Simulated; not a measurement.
```yaml
crystal:
  periodic: [false, false, false]
  atoms:
    - {symbol: C, position_ang: [-1.083173, -1.919553, 1.590192]}
    - {symbol: Si, position_ang: [1.568890, 0.968123, 0.736824]}
    - {symbol: F, position_ang: [4.725108, -0.303354, 1.276642]}
    - {symbol: C, position_ang: [2.049100, 2.371506, -2.330298]}
    - {symbol: N, position_ang: [0.682178, 4.017595, -4.938038]}
    - {symbol: H, position_ang: [-2.146943, -3.744563, -0.296691]}
    - {symbol: H, position_ang: [-1.643138, -2.083720, 3.823203]}
    - {symbol: H, position_ang: [-3.678073, -0.995249, 0.416091]}
basis:
  gaussian: {orbitals: def2-SVPD, fitting: {mean_field: cc-pVTZ-jkfit}}
total_charge: 1
hamiltonian: {xc: {name: B97M-V}}
scf: {lower_state_search: off}
output: {forces: true}
```

```sh
$ dft run in.yaml --threads 4 --pin off --events-out ev --progress --plain --max-ram 10444MiB
```

It prints (some lines left out):

```
Functional definition: B97M-V
527 factors; integrals over basis functions are off by at most 6.2e-1 eV
mean field evaluation 1: about -14048.7986 eV, gradient 1.4e2 eV
mean field evaluation 2: about -13462.7920 eV, gradient 2.4e2 eV
mean field evaluation 4: about -13734.2052 eV, gradient 2.0e2 eV
mean field evaluation 8: about -14146.8507 eV, gradient 1.2e1 eV
mean field evaluation 16: about -14148.8603 eV, gradient 4.3e-1 eV
mean field -14148.90957887 eV, -519.9628365480 hartree, gradient 7.5e-6 eV, S^2 0.000000; 0 other end points of the search recorded, 0 dependent functions left out
reference -14148.90967749 eV, -519.9628401721 hartree; 22, 22 occupied and 109, 109 virtual orbitals, 527 factors
Total energy: -14148.90967749 eV, -519.9628401721 hartree
Atom 0 at    -1.083173    -1.919553     1.590192 Å, force    -0.999748    -0.375981     1.481073 eV/Å
Atom 1 at     1.568890     0.968123     0.736824 Å, force     1.110116    -0.139250    -0.722861 eV/Å
Atom 2 at     4.725108    -0.303354     1.276642 Å, force    -1.257438     0.507396    -0.258952 eV/Å
Atom 3 at     2.049100     2.371506    -2.330298 Å, force    -0.213387    -0.130911     0.393603 eV/Å
Atom 4 at     0.682178     4.017595    -4.938038 Å, force     0.214410    -0.356599     0.606102 eV/Å
Atom 5 at    -2.146943    -3.744563    -0.296691 Å, force     0.137634     0.816721     0.738062 eV/Å
Atom 6 at    -1.643138    -2.083720     3.823203 Å, force     0.440265     0.112551    -2.438061 eV/Å
Atom 7 at    -3.678073    -0.995249     0.416091 Å, force     0.568148    -0.433926     0.201034 eV/Å
Dipole moment:    -2.343364     0.128860    -0.102426 e Å
Checks for a lower state left out: stability, starts, cluster_reference, orbital_swaps, neighbouring_geometries, increment
```

Task: What is wrong with this run?

Result: The geometry is stretched to more than twice its size. The run converged. The result belongs to that input, not to the molecule as meant.
